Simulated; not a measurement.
Values are calculated unless marked as measured or tabulated.
Tc2+, 41 electrons, occupied as [Ar] 3d10 4s2 4p5 4d5 5p1 (not the ground configuration).

Code: a radial shooting solver on a logarithmic mesh with Libxc functionals. Model: scalar-relativistic Kohn-Sham, PBE, spin-unpolarised, spherical densities, finite nucleus; Fermi nuclear charge, rms radius 4.4112 fm.

Energy parts (eV):
total: -116541.351
kinetic: 120336.310
electron-nucleus: -279901.670
Hartree: 46490.601
exchange-correlation: -3466.592

Orbitals (lengths in bohr, moments of r in powers of bohr; r(max) is where P^2 peaks):
| orbital | occ. | eigenvalue (eV) | r(max) |
|---|---|---|---|
| 1s | 2 | -20894.11 | 0.02228 |
| 2s | 2 | -3002.513 | 0.1262 |
| 2p | 6 | -2689.975 | 0.1008 |
| 3s | 2 | -543.5805 | 0.3723 |
| 3p | 6 | -440.9391 | 0.3657 |
| 3d | 10 | -274.8085 | 0.3114 |
| 4s | 2 | -96.7009 | 0.9457 |
| 4p | 5 | -68.2635 | 1.016 |
| 4d | 5 | -27.8019 | 1.225 |
| 5p | 1 | -15.0729 | 2.864 |

The highest occupied level is 5p at -15.073 eV. The density falls to 0.001 e/bohr^3 at r = 4.20 bohr. The electron density at the nucleus is 1.023e+05 e/bohr^3 (large components only).

The calculation behind this took 0.11 s of wall time on one thread (processor not recorded).
